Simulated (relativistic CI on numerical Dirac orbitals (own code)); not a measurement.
# Electric-dipole transitions in Mt¹⁰⁰⁺

Calculated at this level of theory: Dirac-Coulomb-Breit CI, orbitals from a KLI potential per configuration, QED by a radiative potential, unscaled Slater integrals (own radial code, finite nucleus).

CI space (outside the closed core 1s2): 2s²2p⁵, 2s2p⁶, 2s²2p⁴3s, 2s²2p⁴3p, 2s²2p⁴3d, 2p⁶3s, 2p⁶3p, 2s2p⁵3s, 2p⁶3d, 2s²2p⁴4s, 2s2p⁵3p, 2s²2p⁴4p, 2s²2p³3s², 2s²2p⁴4d, 2s2p⁵3d, 2s²2p⁴4f, 2s²2p³3s3p, 2s²2p⁴5s, 2s²2p³3s3d, 2s²2p⁴5p, 2s²2p³3p², 2s²2p⁴5d, 2s²2p⁴5f, 2s²2p⁴5g, 2s²2p³3p3d, 2s²2p³3d², 2s2p⁴3s², 2s2p⁵4s, 2s2p⁵4p, 2s2p⁴3s3p, 2s2p⁵4d, 2s2p⁵4f, 2s2p⁴3s3d, 2s2p⁴3p², 2s2p⁴3p3d, 2s2p⁵5s. Levels of other configurations are missing.

| λ vac (Å) | Lower | Upper | A (s⁻¹) | E lower (10³ cm⁻¹) | E upper (10³ cm⁻¹) |
| --- | --- | --- | --- | --- | --- |
| 0.4072 | 2s²2p⁵ ²P°3/2 [1] | 2s²2p⁴3d ²D3/2 [89] | 1.04e+16 | 0 | 245608 |
| 0.4073 | 2s²2p⁵ ²P°3/2 [1] | 2s²2p⁴3d ²F5/2 [88] | 7.09e+15 | 0 | 245531 |
| 0.5756 | 2s²2p⁵ ²P°1/2 [2] | 2s²2p⁴3d ²P1/2 [107] | 1.43e+16 | 76376 | 250118 |
| 0.5757 | 2s²2p⁵ ²P°1/2 [2] | 2s²2p⁴3d ²D3/2 [106] | 1.42e+16 | 76376 | 250091 |
| 0.5757 | 2s²2p⁵ ²P°3/2 [1] | 2s²2p⁴3d ²D5/2 [25] | 4.46e+15 | 0 | 173713 |
| 0.5759 | 2s2p⁶ ²S1/2 [3] | 2s2p⁵3d ²P°3/2 [165] | 9.99e+15 | 83501 | 257156 |
| 0.5776 | 2s²2p⁵ ²P°3/2 [1] | 2s²2p⁴3d ²P3/2 [24] | 9.95e+15 | 0 | 173124 |
| 0.5777 | 2s²2p⁵ ²P°3/2 [1] | 2s²2p⁴3d ²D5/2 [23] | 9.10e+15 | 0 | 173114 |
| 0.5790 | 2s2p⁶ ²S1/2 [3] | 2s2p⁵3d ²P°1/2 [162] | 1.43e+16 | 83501 | 256209 |
| 0.5800 | 2s2p⁶ ²S1/2 [3] | 2s2p⁵3d ²D°3/2 [161] | 4.52e+15 | 83501 | 255914 |
| 1.6244 | 2s²2p⁴3p ⁴D°7/2 [10] | 2s²2p⁴4d ⁴F9/2 [56] | 7.13e+14 | 166503 | 228064 |
| 1.6246 | 2s²2p⁴3p ²D°5/2 [11] | 2s²2p⁴4d ²F7/2 [57] | 5.52e+14 | 166516 | 228068 |
| 1.6662 | 2s²2p⁴3d ²F7/2 [15] | 2s²2p⁴4f ²G°9/2 [61] | 1.45e+15 | 168395 | 228411 |
| 1.6668 | 2s²2p⁴3d ²D3/2 [19] | 2s²2p⁴4f ²F°5/2 [74] | 1.33e+15 | 169366 | 229361 |
| 1.6670 | 2s²2p⁴3d ⁴D5/2 [16] | 2s²2p⁴4f ²G°7/2 [62] | 1.10e+15 | 168438 | 228425 |
| 1.7659 | 2s²2p⁴3d ⁴F9/2 [20] | 2s²2p⁴4f ⁴G°11/2 [69] | 1.45e+15 | 172610 | 229239 |
| 1.7660 | 2s²2p⁴3d ²F7/2 [21] | 2s²2p⁴4f ²G°9/2 [70] | 1.26e+15 | 172622 | 229247 |
| 1.7707 | 2s²2p⁴3d ²D5/2 [25] | 2s²2p⁴4f ²F°7/2 [75] | 1.42e+15 | 173713 | 230188 |
| 1.7806 | 2s²2p⁴3d ²D5/2 [23] | 2s²2p⁴4f ²F°7/2 [71] | 1.08e+15 | 173114 | 229274 |
| 3.5864 | 2s²2p⁴4d ²F7/2 [46] | 2s²2p⁴5f ²G°9/2 [133] | 2.54e+14 | 226242 | 254125 |
| 3.7753 | 2s²2p⁴4d ⁴F9/2 [56] | 2s²2p⁴5f ⁴G°11/2 [139] | 2.68e+14 | 228064 | 254552 |
| 3.8219 | 2s²2p⁴4f ²G°9/2 [61] | 2s²2p⁴5g ²H11/2 [143] | 4.40e+14 | 228411 | 254576 |
| 3.8233 | 2s²2p⁴4f ²G°7/2 [62] | 2s²2p⁴5g ²H9/2 [144] | 3.83e+14 | 228425 | 254580 |
| 3.9081 | 2s²2p⁴4f ⁴G°11/2 [69] | 2s²2p⁴5g ⁴H13/2 [148] | 4.42e+14 | 229239 | 254827 |
| 3.9088 | 2s²2p⁴4f ²G°9/2 [70] | 2s²2p⁴5g ²H11/2 [149] | 4.06e+14 | 229247 | 254830 |
| 3.9105 | 2s²2p⁴4f ²F°7/2 [75] | 2s²2p⁴5g ²G9/2 [160] | 4.42e+14 | 230188 | 255760 |
| 3.9124 | 2s²2p⁴4f ²F°7/2 [71] | 2s²2p⁴5g ²G9/2 [150] | 3.78e+14 | 229274 | 254834 |
| 4.1744 | 2s²2p⁴3s ⁴P5/2 [4] | 2s²2p⁴3p ⁴D°7/2 [10] | 1.05e+14 | 142547 | 166503 |
| 4.2004 | 2s²2p⁴3p ²D°5/2 [7] | 2s²2p⁴3d ²F7/2 [15] | 7.54e+13 | 144588 | 168395 |
| 10.223 | 2s²2p⁴4s ⁴P5/2 [26] | 2s²2p⁴4p ⁴D°7/2 [42] | 2.49e+13 | 215748 | 225530 |

Terms are leading LS components. Brackets give the number of a level in order of energy, since labels repeat. The list gives strong lines, with weight on those to low levels, without lines whose two gauges differ by over a factor of 2.5, among the lowest 187 of 1520 levels, so that lines to higher ones, which can be the strongest, are missing. Levels whose partners in the same complex of configurations lie outside the list can be far off, and so can their lines. Rates are taken at the computed energies, electric ones in the length gauge.

At this charge energies of transitions that change n are usually good to better than 1 %, and those within a shell (Δn = 0) to a few per cent.

LS names give the leading component of a level, which can be under half, so a name can repeat, a term be missing and a line seem to break the LS rules.

Time and hardware: the calculation behind this needed 4 s on one thread (processor not recorded).
